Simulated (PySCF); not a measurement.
Isomers of C5H7F3O, mass 140.045 u with the commonest isotopes. Computed with PBE0-D3(BJ)/def2-SVP geometry optimisation, gas phase (PySCF). One conformer each, none proved a minimum here; rigid rotors.

Problem. Order these by out-of-plane moment Σ m c² = (Ia + Ib − Ic)/2, largest first.
A. `[F:1][CH:2]([F:3])[C@@H:4]1[CH2:5][O:6][C@H:7]([F:8])[CH2:9]1` with F1–C2–C4–C5 -64°, C2–C4–C5–O6 -102°, C4–C5–O6–C7 4°, C5–O6–C7–F8 93°, O6–C7–C9–C4 36°
B. `[CH3:1][O:2][C@@H:3]1[CH2:4][C@H:5]1[C:6]([F:7])([F:8])[F:9]` with C1–O2–C3–C4 154°
C. `O1[C@@](C)(C(F)(F)F)CC1`
D. `[CH3:1][O:2][C:3]1([C:4]([F:5])([F:6])[F:7])[CH2:8][CH2:9]1` with C1–O2–C3–C4 79°
E. `[CH3:1][C@@H:2]1[C@H:3]([F:4])[C@@H:5]1[O:6][CH:7]([F:8])[F:9]` with C3–C5–O6–C7 -154°, C5–O6–C7–F8 -71°

Solution. E (85.16 u·Å²), C (83.40 u·Å²), D (71.88 u·Å²), A (65.27 u·Å²), B (53.11 u·Å²).

Problem. Order these by rotational constant A, smallest first.
A. `[CH3:1][O:2][C@@H:3]1[CH2:4][C@H:5]1[C:6]([F:7])([F:8])[F:9]` with C1–O2–C3–C4 154°
B. `[CH3:1][O:2][C:3]1([C:4]([F:5])([F:6])[F:7])[CH2:8][CH2:9]1` with C1–O2–C3–C4 79°
C. `C[C@]1(C(F)(F)F)CCO1`
D. `[CH3:1][C@@H:2]1[C@H:3]([F:4])[C@@H:5]1[O:6][CH:7]([F:8])[F:9]` with C3–C5–O6–C7 -154°, C5–O6–C7–F8 -71°
E. `[F:1][CH:2]([F:3])[C@@H:4]1[CH2:5][O:6][C@H:7]([F:8])[CH2:9]1` with F1–C2–C4–C5 -64°, C2–C4–C5–O6 -102°, C4–C5–O6–C7 4°, C5–O6–C7–F8 93°, O6–C7–C9–C4 36°

Solution. B (2132 MHz), C (2447 MHz), E (2647 MHz), D (2820 MHz), A (2925 MHz).

Problem. Order these by radius of gyration √(Σ m r²/M), largest first.
A. `[F:1][CH:2]([F:3])[C@@H:4]1[CH2:5][O:6][C@H:7]([F:8])[CH2:9]1` with F1–C2–C4–C5 -64°, C2–C4–C5–O6 -102°, C4–C5–O6–C7 4°, C5–O6–C7–F8 93°, O6–C7–C9–C4 36°
B. `[CH3:1][C@@H:2]1[C@H:3]([F:4])[C@@H:5]1[O:6][CH:7]([F:8])[F:9]` with C3–C5–O6–C7 -154°, C5–O6–C7–F8 -71°
C. `[CH3:1][O:2][C:3]1([C:4]([F:5])([F:6])[F:7])[CH2:8][CH2:9]1` with C1–O2–C3–C4 79°
D. `[CH3:1][O:2][C@@H:3]1[CH2:4][C@H:5]1[C:6]([F:7])([F:8])[F:9]` with C1–O2–C3–C4 154°
E. `C[C@]1(C(F)(F)F)CCO1`

Solution. B (2.101 Å), D (2.078 Å), A (1.954 Å), C (1.838 Å), E (1.803 Å).

```json
{"SMILES": "C[C@]1(C(F)(F)F)CCO1", "point group": "C1", "Ia (u·Å²)": "206.52", "Ib (u·Å²)": "331.94", "Ic (u·Å²)": "371.67", "κ": "-0.70", "μa (D)": "1.94", "μb (D)": "0.75", "μc (D)": "1.85"}
{"SMILES": "COC1(C(F)(F)F)CC1", "point group": "C1", "Ia (u·Å²)": "237.05", "Ib (u·Å²)": "307.93", "Ic (u·Å²)": "401.21", "κ": "-0.13", "μa (D)": "1.71", "μb (D)": "0.83", "μc (D)": "1.07"}
{"SMILES": "FC(F)[C@@H]1CO[C@H](F)C1", "point group": "C1", "Ia (u·Å²)": "190.95", "Ib (u·Å²)": "408.78", "Ic (u·Å²)": "469.20", "κ": "-0.80", "μa (D)": "0.98", "μb (D)": "0.43", "μc (D)": "2.10"}
{"SMILES": "CO[C@@H]1C[C@H]1C(F)(F)F", "point group": "C1", "Ia (u·Å²)": "172.79", "Ib (u·Å²)": "485.22", "Ic (u·Å²)": "551.79", "κ": "-0.87", "μa (D)": "1.53", "μb (D)": "0.13", "μc (D)": "0.19"}
{"SMILES": "C[C@@H]1[C@H](F)[C@@H]1OC(F)F", "point group": "C1", "Ia (u·Å²)": "179.20", "Ib (u·Å²)": "524.35", "Ic (u·Å²)": "533.22", "κ": "-0.98", "μa (D)": "1.75", "μb (D)": "0.96", "μc (D)": "2.85"}
```

Cost: 5 timed runs behind this (PBE0-D3(BJ)/def2-SVP geometry optimisation; inputs of 16 atoms) took 80 s to 2.9 min of wall time each (median 2.3 min), on one thread of various Arm Neoverse and Intel Xeon processors. The hosts were shared, so the times are rough.
